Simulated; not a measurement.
**Abstraction of Cl: CHBrCl2 + BF2 → CHBrCl + BClF2**

Species: CHBrCl2 `ClC(Cl)Br`, singlet; BF2 `F[B]F`, doublet; CHBrCl `Cl[CH]Br`, doublet; BClF2 (chlorodifluoroborane) `FB(F)Cl`, singlet. A radical takes Cl: the energy is the difference in strength between the C–Cl bond broken and the B–Cl bond made.

Shapes, held fixed at every level: PBE0-D4/def2-TZVP. Programs: an electronic-structure code. The zero-point and thermal change to 298 K, harmonic and unscaled (PBE0-D4/def2-TZVP), is -1.6 kJ/mol.

| level | kind | ΔH(298 K) (kJ/mol) | less CCSD(T)/def2-TZVPP |
| --- | --- | --- | --- |
| MP2/def2-SVP | perturbation theory | -210.7 | -6.9 |
| HF/def2-SVP | Hartree–Fock | -242.0 | -38.2 |
| HF/def2-TZVPP | Hartree–Fock | -220.6 | -16.8 |
| BHLYP-D4/def2-TZVPP | global hybrid | -214.5 | -10.7 |
| wB97M-V/def2-TZVPP | range-separated hybrid | -207.6 | -3.8 |
| CCSD/def2-SVP | coupled cluster or CI | -226.8 | -23.0 |
| CCSD/def2-TZVPP | coupled cluster or CI | -208.8 | -5.0 |
| CCSD(T)/def2-TZVPP | coupled cluster or CI | -203.8 | 0.0 |

The highest level, CCSD(T)/def2-TZVPP, gives ΔH(298 K) = -203.8 kJ/mol; the levels span -242.0 to -203.8. The column of differences is taken from that level and isn't an error. No measured value is set beside it here. Open shells run unrestricted. Relativity is left out for Br. Outer-core shells of Br are correlated in most correlated rows, in sets that cover them unevenly. CCSD(T)/def2-TZVPP lies outside the range of all other levels here, so it shouldn't be taken on trust.

Timing: 20 timed runs behind this (inputs of 3 to 5 atoms) took 0.55 to 87 s of wall time each (median 5.5 s), on 2 to 4 threads of Arm Neoverse V1 (where recorded). For example: CCSD(T)/def2-SVP single point (4 runs), 0.55 to 5 s each; PBE0-D4/def2-TZVP vibrational analysis (4 runs), 7 to 70 s each. Each time covers all that its run computed. Some hosts were shared, so the times are rough. The program was a development build.
